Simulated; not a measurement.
Task: Fl, 114 electrons, occupied as [Rn] 5f14 6d8 7s2 7p2 7d2 (a chosen configuration; the ground configuration is not known). All-electron calculation, scalar-relativistic Kohn-Sham, Wu-Cohen GGA, spin-polarised, spherical densities, finite nucleus; open shells are filled with parallel spins first (spin-orbit coupling, left out, can overturn this in heavy ions); Fermi nuclear charge, rms radius 6.1 fm (estimated from 0.836 A^(1/3) + 0.57 fm). Program: a radial shooting solver on a logarithmic mesh with Libxc functionals. Some entries of the table are withheld. Estimate them.

| orbital | occ. | eigenvalue (eV) | <r> (bohr) |
|---|---|---|---|
| 1s up | 1 | -201826.9 | 0.009470 |
| 1s down | 1 | -201826.9 | 0.009470 |
| 2s up | 1 | -41473.41 | 0.03980 |
| 2s down | 1 | -41473.30 | 0.03980 |
| 2p up | 3 | -30749.24 | 0.04059 |
| 2p down | 3 | -30749.12 | 0.04059 |
| 3s up | 1 | -11177.39 | 0.1042 |
| 3s down | 1 | -11177.33 | 0.1042 |
| 3p up | 3 | -8324.257 | 0.1145 |
| 3p down | 3 | -8324.196 | 0.1145 |
| 3d up | 5 | -6655.983 | 0.1059 |
| 3d down | 5 | -6655.893 | 0.1059 |
| 4s up | 1 | -3233.707 | 0.2222 |
| 4s down | 1 | -3233.596 | 0.2222 |
| 4p up | 3 | -2311.409 | 0.2511 |
| 4p down | 3 | -2311.309 | 0.2511 |
| 4d up | 5 | -1677.358 | 0.2595 |
| 4d down | 5 | -1677.243 | 0.2595 |
| 4f up | 7 | -1097.676 | 0.2458 |
| 4f down | 7 | -1097.566 | 0.2458 |
| 5s up | 1 | -866.3293 | 0.4370 |
| 5s down | 1 | -866.0907 | 0.4370 |
| 5p up | 3 | -557.8042 | 0.5082 |
| 5p down | 3 | -557.5856 | 0.5082 |
| 5d up | 5 | -325.2631 | 0.5719 |
| 5d down | 5 | -325.0325 | 0.5717 |
| 6s up | 1 | -177.7083 | 0.8816 |
| 6s down | 1 | -176.9504 | 0.8800 |
| 5f up | 7 | -113.6806 | 0.6720 |
| 5f down | 7 | -113.3158 | 0.6709 |
| 6p up | 3 | -92.3972 | 1.097 |
| 6p down | 3 | -91.1582 | 1.095 |
| 6d up | 5 | -30.3833 | 1.473 |
| 6d down | 3 | -28.7492 | 1.465 |
| 7s up | 1 | -25.9803 | 2.018 |
| 7s down | 1 | -24.0826 | 2.006 |
| 7p up | 2 | -10.0914 | 2.861 |
| 7p down | 0 | -7.9595 | 2.851 |
| 7d up | 2 | (1) | 5.718 |

Result: 
(1) 7d up eigenvalue (eV): -1.3498

The calculation behind this took 0.53 s of wall time on one thread (processor not recorded).
